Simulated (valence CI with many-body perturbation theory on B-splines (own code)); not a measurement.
Values are calculated unless marked as measured or tabulated.
# Sensitivity of CI+MBPT for Db³²⁺

Level of theory: relativistic CI+MBPT: five valence electrons over a frozen Dirac-Fock core [Xe] 4f14, a basis of 6 s, 6 p, 5 d, 5 f, 1 g functions for each j, with the one-electron correlation potential Σ1 (screened to all orders), the two-electron term Σ2, the three-electron term Σ3, Breit, model QED; selected single and double excitations, second order for the rest, scaled by the run's own slope (own B-spline code, finite nucleus).

No measured spectrum was set against this ion. As an estimate, large intervals hold to a few tenths of a per cent, small ones and those within an open d or f shell to about a per cent. Only levels of the ground parity were solved; by the run's estimate the other parity begins above the list, which can be wrong where configurations are misplaced.

The reference run has the lowest level (5d3/2^4 5d5/2) J=5/2 and an ionisation energy of 1023.44 eV. Its largest variational space holds 10000 state functions.

Levels are named by their leading jj configuration (3d3/2^4 stands for four electrons in 3d with j = 3/2), which in mixed levels can hold well under half, so a name can repeat and another be missing. Letters in brackets count levels of one name in rising energy.

Changed runs:
A. factor on the speed of light 1 → 100; QED terms on → off
B. cutoff of virtual states (hartree) 22050 → 2280
C. lowest core n in screening and Σ2 4 → 4; box radius (bohr) 5.7105 → 2.13
D. highest l in the core sums 6 → 1 (bad on purpose)

Excitation energies of the reference run in cm⁻¹, and shifts in cm⁻¹:

| Level | Reference | B | C | D |
| --- | --- | --- | --- | --- |
| (5d3/2^3 5d5/2^2) J=5/2 [a] | 176734 | -27 | -0.7 | -755 |
| (5d3/2^3 5d5/2^2) J=7/2 [a] | 203675 | -27 | +0.5 | +1022 |
| (5d3/2^3 5d5/2^2) J=3/2 [a] | 207170 | -27 | +1.5 | -1651 |
| (5d3/2^3 5d5/2^2) J=11/2 | 210577 | -26 | -0.9 | +3598 |
| (5d3/2^3 5d5/2^2) J=9/2 | 220372 | -27 | -12 | +2667 |
| (5d3/2^3 5d5/2^2) J=5/2 [b] | 228023 | -27 | +1.9 | +384 |
| (5d3/2^3 5d5/2^2) J=1/2 | 236257 | -28 | +2.6 | -920 |
| (5d3/2^3 5d5/2^2) J=7/2 [b] | 237704 | -27 | +2.0 | +1698 |
| (5d3/2^3 5d5/2^2) J=3/2 [b] | 277593 | -28 | +3.4 | -3559 |
| (5d3/2^2 5d5/2^3) J=5/2 [a] | 378118 | -53 | +1.4 | -2443 |
| (5d3/2^2 5d5/2^3) J=7/2 [a] | 398824 | -54 | +1.7 | -118 |
| (5d3/2^2 5d5/2^3) J=11/2 | 403399 | -54 | +2.8 | +2754 |
| Ionisation energy (eV) | 1023.44 | -0.011 | +0.0032 | -1.99 |

Run A ends with another lowest level, (5d3/2^2 5d5/2^3) J=5/2, and an ionisation energy of 1041.39 eV.

Timing: 5 timed runs behind this took 60 to 87 s of wall time each (median 81 s), on one thread of Arm Neoverse V1. The hosts were shared, so the times are rough.
